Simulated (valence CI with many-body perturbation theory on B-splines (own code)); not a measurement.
Ds¹⁰⁵⁺: what the settings do

Calculated by configuration interaction combined with many-body perturbation theory (CI+MBPT): three valence electrons over a frozen Dirac-Fock core [He], a basis of 6 s, 6 p, 5 d, 3 f, 1 g functions for each j, with the one-electron correlation potential Σ1 (screened to all orders), the two-electron term Σ2, the three-electron term Σ3, Breit, model QED; selected single and double excitations, second order for the rest, scaled by the run's own slope (own B-spline code, finite nucleus).

The last digits are not significant, and no measured levels were compared; by estimate large intervals hold to a few tenths of a per cent, small ones and those within an open d or f shell to about a per cent.

The reference run has the lowest level (2s^2 2p1/2) J=1/2 and an ionisation energy of 50641.1 eV. Its largest variational space holds 3109 state functions.

Levels are named by their leading jj configuration (3d3/2^4 stands for four electrons in 3d with j = 3/2), which in mixed levels can hold well under half, so a name can repeat and another be missing. Letters in brackets count levels of one name in rising energy.

Changed runs:
A. size limit of the variational space 10000 → 1500; second order for the rest on → off; factor on the speed of light 1 → 10; QED terms on → off
B. lowest core n in screening and Σ2 1 → 2
C. size limit of the variational space 10000 → 3000
D. start configuration 2s2 2p1 → 2s2 2p2 (bad on purpose)

Excitation energies of the reference run in eV, and shifts in cm⁻¹:

| Level | Reference | A | C |
| --- | --- | --- | --- |
| (2s 2p1/2^2) J=1/2 | 512 | -2390917 | +0.1 |
| (2s^2 2p3/2) J=3/2 | 10341 | -82918251 | 0 |
| (2s 2p1/2 2p3/2) J=3/2 [a] | 10672 | -84113600 | 0 |
| (2s 2p1/2 2p3/2) J=5/2 | 10708 | -84168634 | 0 |
| (2s 2p1/2 2p3/2) J=3/2 [b] | 10856 | -84323930 | 0 |
| (2s 2p1/2 2p3/2) J=1/2 | 10862 | -83844048 | 0 |
| (2p1/2^2 2p3/2) J=3/2 | 11370 |  | +0.7 |
| (2s 2p3/2^2) J=5/2 | 21045 | -166417767 | 0 |
| (2s 2p3/2^2) J=1/2 | 21245 | -167071165 | -0.1 |
| (2s 2p3/2^2) J=3/2 | 21248 | -167043903 | 0 |
| (2p1/2 2p3/2^2) J=3/2 | 21610 | -168152022 | 0 |
| (2p1/2 2p3/2^2) J=5/2 | 21622 | -168112086 | 0 |
| Ionisation energy (eV) | 50641.1 | -11682.0 | 0 |

A blank means that the level has no clear partner in that run.

Run B: It gave no result: the setting left no core shell for the response of the core. The program said: "need at least one array to concatenate".

Run D: It gave no result: the electrons of core and valence do not add up to the charge. The program said: "core and valence hold 6 electrons, the ion has 5".

Time and hardware: 4 of the runs behind this (1 unconverged or failed) lasted 4.3 to 6.8 s of wall time each, on one thread of Arm Neoverse N1. The hosts were shared, so the times are rough.
